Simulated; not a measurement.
The gradient vanishes at this geometry of [WHF4]+.

```xyz
6

W      0.0000     0.0000    -0.0338
H      0.0000     0.0000     1.6587
F      1.7649     0.0000    -0.4062
F      0.0000     1.7649    -0.4062
F     -1.7649     0.0000    -0.4062
F      0.0000    -1.7649    -0.4062
```
Charge +1, spin multiplicity 1.

Minimum or saddle, according to B3LYP (VWN5)/def2-TZVP with def2 ECPs, restricted?

First-order saddle, 105i cm⁻¹. Modes (cm⁻¹): 105i, 179, 240, 240, 356, 688, 688, 735, 791, 791, 810, 2102. The lowest imaginary mode moves mainly F4, F3, F6, F5. Stepping along it and relaxing lowers the energy by 0.334 eV: the bonds are kept, in a shape that is five-coordinate with largest angles of 159° and 129°, trans F/F (that point against this one: sorted bond angles differing by up to 27°), and the point group is then C2v (minimum). Spin–orbit coupling is left out, which matters for heavy atoms.
